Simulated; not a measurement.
All-electron atom: Pa in [Rn] 5f2 6d1 7s2 (the NIST ground configuration).

All-electron calculation, scalar-relativistic Kohn-Sham, PBE, spin-unpolarised, spherical densities, finite nucleus; Fermi nuclear charge, rms radius 5.6995 fm. Program: a radial shooting solver on a logarithmic mesh with Libxc functionals.

Energy parts (hartree):
| part | energy |
|---|---|
| total | -27190.5879 |
| kinetic | 31795.2230 |
| electron-nucleus | -68668.5560 |
| Hartree | 10145.2171 |
| exchange-correlation | -462.4721 |

Orbitals (lengths in bohr, moments of r in powers of bohr; r(90%) holds 90 % of the orbital's charge):
orbital,occ.,eigenvalue (hartree),r(90%)
1s,2,-4148.576,0.0257
2s,2,-772.5306,0.0910
2p,6,-644.6414,0.0885
3s,2,-194.3062,0.221
3p,6,-158.6797,0.231
3d,10,-127.1360,0.217
4s,2,-49.13550,0.466
4p,6,-37.48509,0.506
4d,10,-25.54473,0.539
4f,14,-12.82333,0.562
5s,2,-10.81255,0.963
5p,6,-7.23793,1.09
5d,10,-3.42262,1.32
5f,2,-0.08680,2.69
6s,2,-1.67559,2.14
6p,6,-0.82357,2.69
6d,1,-0.08715,5.29
7s,2,-0.15273,6.06

The highest occupied level is 5f at -2.362 eV. The density falls to 0.001 e/bohr^3 at r = 5.42 bohr. For comparison, the ionisation energy in NIST's Atomic Spectra Database is 5.9 eV (semi-empirical). In exact Kohn-Sham theory the highest level is minus the ionisation energy, but local and semilocal functionals leave it too shallow, through self-interaction and a potential that decays too fast; potentials with the right tail come closer.

Beside tabulated values, note that spin-unpolarised runs miss the spin-polarisation part of the exchange energy of open shells, and scalar-relativistic runs lack spin-orbit coupling.

Time and hardware: the run behind this took 0.24 s of wall time on one thread (processor not recorded).
